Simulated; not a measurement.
Values are calculated unless marked as measured or tabulated.
Zr+, 39 electrons, occupied as [Kr] 4d2 5s1 (the NIST ground configuration). Code: a radial shooting solver on a logarithmic mesh with Libxc functionals. Model: scalar-relativistic Kohn-Sham, r2SCAN, spin-polarised, spherical densities, finite nucleus; open shells are filled with parallel spins first (spin-orbit coupling, left out, can overturn this in heavy ions); meta-GGA in the generalised Kohn-Sham scheme; Fermi nuclear charge, rms radius 4.2694 fm.

Normalised radial functions P(r) = r R(r), r in bohr:

r           4s up    4p up  4p down
0.005294   0.1207   0.0077   0.0079
0.008154   0.1606   0.0167   0.0169
0.01246    0.1966   0.0347   0.0352
0.01919    0.2092   0.0699   0.0710
0.02956    0.1613   0.1314   0.1334
0.04554    0.0158   0.2195   0.2228
0.07014   -0.2092   0.2996   0.3041
0.108     -0.3515   0.2720   0.2760
0.1664    -0.1472   0.0185   0.0186
0.2563     0.3664  -0.3726  -0.3783
0.3949     0.5016  -0.4416  -0.4477
0.6082    -0.2214   0.1333   0.1371
0.9369    -0.9876   0.8386   0.8506
1.432     -0.8551   0.8878   0.8897
2.205     -0.2924   0.4171   0.4051
3.397     -0.0363   0.0854   0.0758
5.232     -0.0012   0.0059   0.0041
8.059     0.0000   0.0001   0.0000

4s up: eigenvalue -63.281 eV, 3 radial nodes at r = 0.0471, 0.190, 0.550 bohr, <r> = 1.22 bohr, 90 % of the charge inside 1.78 bohr. 4p up: eigenvalue -40.684 eV, 2 radial nodes at r = 0.170, 0.565 bohr, <r> = 1.38 bohr, 90 % of the charge inside 2.05 bohr. 4p down: eigenvalue -39.095 eV, 2 radial nodes at r = 0.170, 0.564 bohr, <r> = 1.36 bohr, 90 % of the charge inside 2.02 bohr.

Time and hardware: the run behind this needed 0.2 s of wall time on one thread (processor not recorded).
